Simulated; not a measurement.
All-electron atom: Db XIV in [Rn] 5f6. All-electron calculation, Dirac Kohn-Sham, relativistic LDA (MacDonald-Vosko exchange, VWN5 correlation), spin-unpolarised, spherical densities, finite nucleus; open shells fill j = l - 1/2 first; Fermi nuclear charge, rms radius 5.96 fm (estimated from 0.836 A^(1/3) + 0.57 fm). Program: a radial shooting solver on a logarithmic mesh with Libxc functionals.

Spin-orbit splittings of the eigenvalues, e(l+1/2) - e(l-1/2), with zeta = 2 splitting/(2l+1) and mean radii in bohr:

[
 {"shell": "2p", "occ.": "6", "splitting (eV)": "7431", "zeta (eV)": "4954", "<r> j=l-1/2": "0.03617", "<r> j=l+1/2": "0.04827"},
 {"shell": "3p", "occ.": "6", "splitting (eV)": "1773", "zeta (eV)": "1182", "<r> j=l-1/2": "0.1117", "<r> j=l+1/2": "0.1332"},
 {"shell": "3d", "occ.": "10", "splitting (eV)": "328.9", "zeta (eV)": "131.5", "<r> j=l-1/2": "0.1139", "<r> j=l+1/2": "0.1200"},
 {"shell": "4p", "occ.": "6", "splitting (eV)": "493.6", "zeta (eV)": "329.0", "<r> j=l-1/2": "0.2539", "<r> j=l+1/2": "0.2942"},
 {"shell": "4d", "occ.": "10", "splitting (eV)": "85.48", "zeta (eV)": "34.19", "<r> j=l-1/2": "0.2863", "<r> j=l+1/2": "0.2975"},
 {"shell": "4f", "occ.": "14", "splitting (eV)": "24.60", "zeta (eV)": "7.030", "<r> j=l-1/2": "0.2776", "<r> j=l+1/2": "0.2828"},
 {"shell": "5p", "occ.": "6", "splitting (eV)": "138.1", "zeta (eV)": "92.06", "<r> j=l-1/2": "0.5246", "<r> j=l+1/2": "0.6022"},
 {"shell": "5d", "occ.": "10", "splitting (eV)": "21.24", "zeta (eV)": "8.496", "<r> j=l-1/2": "0.6394", "<r> j=l+1/2": "0.6625"},
 {"shell": "5f", "occ.": "6", "splitting (eV)": "4.554", "zeta (eV)": "1.301", "<r> j=l-1/2": "0.7595", "<r> j=l+1/2": "0.7719"},
 {"shell": "6p", "occ.": "6", "splitting (eV)": "36.56", "zeta (eV)": "24.37", "<r> j=l-1/2": "1.055", "<r> j=l+1/2": "1.195"},
 {"shell": "6d", "occ.": "0", "splitting (eV)": "5.296", "zeta (eV)": "2.119", "<r> j=l-1/2": "1.339", "<r> j=l+1/2": "1.377"}
]

Cost: the calculation behind this needed 0.15 s on one thread (processor not recorded).
